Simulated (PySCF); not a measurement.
## Exercise with solution: entropy of an ideal gas

Al2(mu-F)2(H)4 (Al2F2H4), SMILES [F][AlH2].[F][AlH2] (of the two monomers; the molecule is their bridged dimer), neutral, multiplicity 1.

The structure is a stationary point at ωB97X-D3(BJ)/def2-SVP. The isomer is the one that the SMILES or the coordinates give; other isomers of the formula were not compared.

ωB97X-D3(BJ)/def2-SVP (PySCF) gives the harmonic wavenumbers 116, 364, 418, 428, 458, 495, 497, 578, 598, 598, 678, 754, 759, 799, 2004, 2014, 2016, 2020 cm⁻¹ and the rotational temperatures 0.3926, 0.1813, 0.1352 K. The molar mass is 95.99 g/mol, the symmetry number 4, the spin multiplicity 1.

**Question.** Work out the entropy at 298.15 K and 1 atm in the rigid-rotor, harmonic-oscillator model.

**Answer.** 
Translation (Sackur–Tetrode at 1 atm): S = R[1.5 ln M + 2.5 ln T − 1.16487] = 165.7 J/(mol K).
Rotation: q = (√π/σ) T^1.5/√(θA θB θC) = 23300, S = R[ln q + 3/2] = 96.1 J/(mol K).
Vibration: with u = 1.4388 ν/T, each mode gives R[u/(e^u − 1) − ln(1 − e^−u)]:
| ν (cm⁻¹) | modes | u | S (J/(mol K)) |
|---|---|---|---|
| 116 | 1 | 0.56 | 13.25 |
| 364 | 1 | 1.76 | 4.62 |
| 418 | 1 | 2.02 | 3.76 |
| 428 | 1 | 2.07 | 3.62 |
| 458 | 1 | 2.21 | 3.23 |
| 495 | 1 | 2.39 | 2.81 |
| 497 | 1 | 2.40 | 2.79 |
| 578 | 1 | 2.79 | 2.05 |
| 598 | 2 | 2.89 | 3.79 |
| 678 | 1 | 3.27 | 1.39 |
| 754 | 1 | 3.64 | 1.04 |
| 759 | 1 | 3.66 | 1.02 |
| 799 | 1 | 3.86 | 0.87 |
| 2004 | 1 | 9.67 | 0.01 |
| 2014 | 1 | 9.72 | 0.01 |
| 2016 | 1 | 9.73 | 0.01 |
| 2020 | 1 | 9.75 | 0.01 |
These are all the modes. Sum 44.3 J/(mol K).
Spin: R ln 1 = 0.0 J/(mol K).
Total 306.0 J/(mol K); the program's own thermochemistry gives 306.0. Translation makes up 54 % and vibration 14 %. Anharmonicity, hindered rotation and orbital degeneracy are left out.
